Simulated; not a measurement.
Reactions of C$_{2}$H$_{3}$Cl$_{2}$Ga, SMILES `C=[CH][Ga]([Cl])[Cl]`.

Program: an electronic-structure code. Geometries: PBE0-D4/def2-TZVP. ΔE: electronic, gas phase. CBS: MP2 limit from def2 TZ/QZ plus the TZ coupled-cluster correction, frozen cores. This one scheme is used for every species, atoms too. DFT in def2-TZVPP. B3LYP here is the variant with VWN-RPA as its local correlation; programs differ in this. No spin–orbit coupling; open shells (•) take unrestricted orbitals. Spin–orbit coupling would lower the free atoms: a little for C, Cl; clearly for Ga. Bonds to Br, Ga are less sure, by a few kJ/mol each and by 10 to 20 or more in all where they break to atoms, as the def2 sets lack core-valence functions. Scalar relativity is left out up to krypton. One conformer a species, not always the lowest.

```tsv
reaction	CCSD(T)/CBS(def2) (kJ/mol)
`C=[CH][Ga]([Cl])[Cl]` + `[SiH3]CS` → `C=CSC[SiH3]` + `[Cl][GaH][Cl]`	40
`C=[CH][Ga]([Cl])[Cl]` + HCl → `[Cl][Ga]([Cl])[Cl]` + `C=C`	-93
`C=[CH][Ga]([Cl])[Cl]` → 2 C• + 2 Cl• + Ga• + 3 H•	2918
`C=[CH][Ga]([Cl])[Cl]` + H₂ → `C=[CH][GaH][Cl]` + HCl	104
`C=[CH][Ga]([Cl])[Cl]` + H–F → `[F][Ga]([Cl])[Cl]` + `C=C`	?
`C=[CH][Ga]([Cl])[Cl]` + `O[SiH3]` → `[SiH3][O][Ga]([Cl])[Cl]` + `C=C`	-55
`C=[CH][Ga]([Cl])[Cl]` + `BN[SiH3]` → `BN([SiH3])C=C` + `[Cl][GaH][Cl]`	?
`C=[CH][Ga]([Cl])[Cl]` + CH₃NH₂ → `C[NH][Ga]([Cl])[Cl]` + `C=C`	-38
`C=[CH][Ga]([Cl])[Cl]` + HBr → `[Cl][Ga]([Cl])[Br]` + `C=C`	?
`C=[CH][Ga]([Cl])[Cl]` + SiH₄ → `[SiH3][Ga]([Cl])[Cl]` + `C=C`	-20
```

(1) Fill in the missing values. (Estimate.)

Largest T1 diagnostic: 0.013, for Ga•.

## Answers

(1) The calculation gave: `C=[CH][Ga]([Cl])[Cl]` + H–F → `[F][Ga]([Cl])[Cl]` + `C=C`: -54.4 kJ/mol; `C=[CH][Ga]([Cl])[Cl]` + `BN[SiH3]` → `BN([SiH3])C=C` + `[Cl][GaH][Cl]`: +52.0 kJ/mol; `C=[CH][Ga]([Cl])[Cl]` + HBr → `[Cl][Ga]([Cl])[Br]` + `C=C`: -106.3 kJ/mol.

Wall-clock times of runs on species here (2 to 13 atoms): PBE0-D4/def2-TZVPP single point (21 runs), 0.05 to 8 s each on 2 to 4 threads, plus one NVIDIA H100 GPU for one of the runs; PBE0-D4/def2-TZVP vibrational analysis (20 runs), 0.15 s to 4.6 min each on 2 to 4 threads, plus one NVIDIA H100 GPU for 2 of the runs. They ran on various AMD EPYC, Arm Neoverse and Intel Xeon processors (where recorded). Some hosts and some GPUs were shared with other jobs. The program was a development build.
